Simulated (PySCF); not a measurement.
Intended: S, charge -1, doublet (in this run its highest filled SCF level lies above zero, so its values depend strongly on the basis, on diffuse functions most of all), SCAN/def2-SV(P) run with PySCF.

The PySCF input:
```python
from pyscf import gto, scf, dft

mol = gto.M(
    atom='''
S     0.000000    0.000000    0.000000
''',
    basis='def2-sv(p)',
    charge=-1,
    spin=1,
    verbose=4,
)

mf = dft.UKS(mol)
mf.xc = 'scna'
mf.kernel()
mf.analyze()
```

It wrote (shortened):

```
[INPUT] spin (= nelec alpha-beta = 2S) = 1
[INPUT] symmetry False subgroup None
[INPUT] Mole.unit = angstrom
[INPUT] Symbol           X                Y                Z      unit          X                Y                Z       unit  Magmom
[INPUT]  1 S      0.000000000000   0.000000000000   0.000000000000 AA    0.000000000000   0.000000000000   0.000000000000 Bohr   0.0

nuclear repulsion = 0
number of shells = 8
number of NR pGTOs = 36
number of NR cGTOs = 18
basis = def2-sv(p)
ecp = {}

******** <class 'pyscf.dft.uks.UKS'> ********
method = UKS
initial guess = minao
damping factor = 0
level_shift factor = 0
DIIS = <class 'pyscf.scf.diis.CDIIS'>
diis_start_cycle = 1
diis_space = 8
diis_damp = 0
SCF conv_tol = 1e-09
SCF conv_tol_grad = None
SCF max_cycles = 50
direct_scf = True
direct_scf_tol = 1e-13
number electrons alpha = 9  beta = 8
XC library pyscf.dft.libxc version 7.1.2
    S. Lehtola, C. Steigemann, M. J. T. Oliveira, and M. A. L. Marques,  SoftwareX 7, 1–5 (2018)
XC functionals = scna
Traceback (most recent call last):
  File "input.py", line 15, in <module>
  File "<string>", line 2, in kernel
  File "site-packages/pyscf/scf/hf.py", line 2089, in scf
  File "site-packages/pyscf/dft/uks.py", line 184, in dump_flags
  File "site-packages/pyscf/dft/rks.py", line 367, in dump_flags
  File "site-packages/pyscf/dft/libxc.py", line 301, in xc_reference
  File "site-packages/pyscf/dft/libxc.py", line 1435, in _get_xc
  File "site-packages/pyscf/dft/libxc.py", line 1426, in _get_system_xc
  File "site-packages/pyscf/dft/libxc.py", line 1279, in __init__
  File "site-packages/pyscf/dft/libxc.py", line 686, in parse_xc
  File "site-packages/pyscf/dft/libxc.py", line 637, in parse_token
KeyError: "LibXCFunctional: name 'SCNA' not found."
```

### Question
Diagnose this run.

### Answer
The functional is misspelt as scna. The program stops before any SCF cycle: `KeyError: "LibXCFunctional: name 'SCNA' not found."`. Mend: type scan.
```diff
 mf = dft.UKS(mol)
-mf.xc = 'scna'
+mf.xc = 'scan'
 mf.kernel()
```
The mended run converges to -398.04813 Eh.
